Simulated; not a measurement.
Isolated molecules relaxed with PBE0-D4/def2-TZVP; ΔE leaves out vibrations. CCSD(T)/CBS is the MP2 limit (def2-TZVPP, def2-QZVPP) plus CCSD(T) − MP2 in def2-TZVPP, frozen cores. Functionals use def2-TZVPP. B3LYP here is the variant with VWN-RPA as its local correlation; programs differ in this. Each species was taken in one conformer, which may not be the lowest.

`F[SiH2]N[SiH2]Cl` + `OC1CCCCC1` → `O[SiH2]N[SiH2]Cl` + `FC1CCCCC1`  (formal exchange of groups at the Si–F bond)

```csv
level,ΔE (kJ/mol)
PBE-D4,30.9
r2SCAN-D4,30.3
PBE0-D4,31.9
B3LYP-D4,30.6
PBE,30.8
MP2/def2-TZVPP,38.1
SCS-MP2/def2-TZVPP,36.3
CCSD/CBS(def2),36.1
```

Problem. What does CCSD(T)/CBS give? (An estimate is asked.)

Solution. The calculation gave: +36.2 kJ/mol. The listed levels differ from it by -5.3, -5.9, -4.3, -5.6, -5.4, 1.9, 0.1, -0.1 kJ/mol.

Largest T1 diagnostic among the species: 0.011.

In def2-TZVPP, CCSD(T) changes the Hartree–Fock value by +4.1 kJ/mol (the triples alone add +0.1 kJ/mol) and MP2 changes it by +7.3 kJ/mol.

CCSD(T)/CBS has its own doubt, a few kJ/mol and more with outer-core shells, so smaller differences from it don't rank the levels.

Wall-clock time of a run on species here: PBE0-D4/def2-TZVP vibrational analysis, 1.9 min. It ran on 4 threads (processor not recorded). Development build of the program.
